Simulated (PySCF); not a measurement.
## Magnetic susceptibility: `O=C(/C=C\CC)Cl`, C5H7ClO

Molfile (atoms numbered from 1):
```
C5H7ClO
     RDKit          3D

 14 13  0  0  0  0  0  0  0  0999 V2000
   -2.1847   -0.1567   -0.1854 C   0  0  0  0  0  0  0  0  0  0  0  0
   -0.6817   -0.3255   -0.3660 C   0  0  0  0  0  0  0  0  0  0  0  0
    0.1088    0.5416    0.5441 C   0  0  0  0  0  0  0  0  0  0  0  0
    1.4470    0.5842    0.6202 C   0  0  0  0  0  0  0  0  0  0  0  0
    2.2931   -0.2457   -0.2099 C   0  0  0  0  0  0  0  0  0  0  0  0
    1.9865   -1.0393   -1.0440 O   0  0  0  0  0  0  0  0  0  0  0  0
    4.0204    0.0265    0.1371 Cl  0  0  0  0  0  0  0  0  0  0  0  0
   -2.7218   -0.8024   -0.8752 H   0  0  0  0  0  0  0  0  0  0  0  0
   -2.4818   -0.4177    0.8280 H   0  0  0  0  0  0  0  0  0  0  0  0
   -2.4822    0.8718   -0.3783 H   0  0  0  0  0  0  0  0  0  0  0  0
   -0.3961   -0.1053   -1.3991 H   0  0  0  0  0  0  0  0  0  0  0  0
   -0.3929   -1.3681   -0.2029 H   0  0  0  0  0  0  0  0  0  0  0  0
   -0.4601    1.1912    1.1976 H   0  0  0  0  0  0  0  0  0  0  0  0
    1.9448    1.2450    1.3117 H   0  0  0  0  0  0  0  0  0  0  0  0
  1  2  1  0
  2  3  1  0
  3  4  2  0
  4  5  1  0
  5  6  2  0
  5  7  1  0
  1  8  1  0
  1  9  1  0
  1 10  1  0
  2 11  1  0
  2 12  1  0
  3 13  1  0
  4 14  1  0
M  END
```

Level of theory: GIAO CAM-B3LYP/pcSseg-1 magnetisability, rotational g tensor and spin-rotation constants, non-relativistic, gas phase in PySCF. Geometry: GFN2-xTB.

Task: How diamagnetic is it, and how anisotropic?

Result: Isotropic -1087 × 10⁻³⁰ J/T², or -65.4 × 10⁻⁶ cm³/mol; principal values -1214, -1131, -915 × 10⁻³⁰ J/T², anisotropy 268 × 10⁻³⁰ J/T² (root of half the summed squared differences of the principal values). The susceptibility is in cgs units.

Task: Split it along the inertial axes a, b, c into diamagnetic and paramagnetic parts about the centre of mass, with the quadrupole moment.

Result: 
```tsv
axis	χ (10⁻⁶ cm³/mol)	diamagnetic (10⁻⁶ cm³/mol)	paramagnetic (10⁻⁶ cm³/mol)	summed x² of all electrons (Å²)	quadrupole Θ (D Å)
a	-68.1	-259.9	191.8	306.5	+1.14
b	-55.1	-1357.1	1302.0	47.9	-1.20
c	-73.1	-1503.2	1430.1	13.4	+0.06
```
Anisotropies 2χaa − χbb − χcc = -7.9 and 2χbb − χaa − χcc = +31.0 × 10⁻⁶ cm³/mol. Θ is traceless in Buckingham's convention.

Task: And the rotational g tensor?

Result: 
| axis | rotational constant (GHz) | g | nuclear part | electronic part |
| --- | --- | --- | --- | --- |
| a | 7.4689 | -0.0712 | 0.6019 | -0.6731 |
| b | 0.9333 | -0.0140 | 0.5569 | -0.5709 |
| c | 0.8382 | -0.0058 | 0.5574 | -0.5632 |

Asymmetric top; isotopes 12C, 35Cl, 1H, 16O; no vibrational averaging.

Cost: the PySCF run behind this (14 atoms in its input) took 35 s (wall time) on one thread of Arm Neoverse V1, with a peak memory of 0.8 GiB. The host was shared, so the time is rough.
